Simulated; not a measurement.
Reaction (cleavage of the Si–Ge bond): `CO[SiH](C)[GeH3]` + NH₃ → `CO[SiH](C)N` + GeH₄

Calculated with an electronic-structure code (gas phase, PBE0-D4/def2-TZVP geometries, no zero-point term in ΔE). CCSD(T)/CBS adds triple-zeta CCSD(T) − MP2 to the extrapolated MP2 energy (def2 sets, frozen cores). This one scheme is used for every species. Functionals use def2-TZVPP. B3LYP here is the variant with VWN-RPA as its local correlation; programs differ in this. For Ge outer-core shells are correlated without core-valence functions, which leaves a few kJ/mol of doubt a bond. Scalar relativity is left out up to krypton. One conformer a species, not always the lowest.

```json
{"level": "B3LYP-D4", "ΔE (kJ/mol)": "-52.3", "difference from CCSD(T)/CBS": "-0.8"}
{"level": "ωB97M-V", "ΔE (kJ/mol)": "-58.0", "difference from CCSD(T)/CBS": "-6.5"}
{"level": "PBE", "ΔE (kJ/mol)": "-40.2", "difference from CCSD(T)/CBS": "11.3"}
{"level": "PBE0", "ΔE (kJ/mol)": "-46.3", "difference from CCSD(T)/CBS": "5.2"}
{"level": "MP2/def2-TZVPP", "ΔE (kJ/mol)": "-56.4", "difference from CCSD(T)/CBS": "-4.9"}
{"level": "CCSD(T)/def2-TZVPP", "ΔE (kJ/mol)": "-53.1", "difference from CCSD(T)/CBS": "-1.6"}
{"level": "HF/def2-QZVPP", "ΔE (kJ/mol)": "-73.4", "difference from CCSD(T)/CBS": "-21.9"}
{"level": "SCS-MP2/def2-QZVPP", "ΔE (kJ/mol)": "-59.1", "difference from CCSD(T)/CBS": "-7.6"}
{"level": "HF/CBS(def2)", "ΔE (kJ/mol)": "-73.6", "difference from CCSD(T)/CBS": "-22.1"}
{"level": "MP2/CBS(def2)", "ΔE (kJ/mol)": "-54.8", "difference from CCSD(T)/CBS": "-3.3"}
{"level": "CCSD(T)/CBS", "ΔE (kJ/mol)": "-51.5", "difference from CCSD(T)/CBS": "0"}
```

Largest T1 diagnostic among the species: 0.012.

From PBE to PBE0 (25 % exact exchange), in def2-TZVPP and without D4, ΔE moves by −6.1 kJ/mol. In def2-TZVPP, CCSD(T) changes the Hartree–Fock value by +18.7 kJ/mol (the triples alone add +2.4 kJ/mol) and MP2 changes it by +15.4 kJ/mol.

CCSD(T)/CBS has its own doubt, a few kJ/mol and more with outer-core shells, so smaller differences from it don't rank the levels.

Wall-clock times of runs on species here (4 to 15 atoms): B3LYP-D4/def2-TZVPP single point (4 runs), 0.83 to 4.7 s each on 2 to 8 threads, plus one NVIDIA H100 GPU for one of the runs; wB97M-V/def2-TZVPP single point (4 runs), 1.9 to 11 s each on 2 to 8 threads, plus one NVIDIA H100 GPU for one of the runs; MP2/def2-QZVPP single point (2 runs), 3.8 to 27 s each on 2 to 8 threads, plus one NVIDIA H100 GPU for one of the runs; CCSD(T)/def2-QZVPP single point (2 runs), 10 to 33 s each on 2 threads. They ran on AMD EPYC 7R13 or Arm Neoverse V2 (where recorded). Some hosts and some GPUs were shared, so the times are rough. The program was a development build.
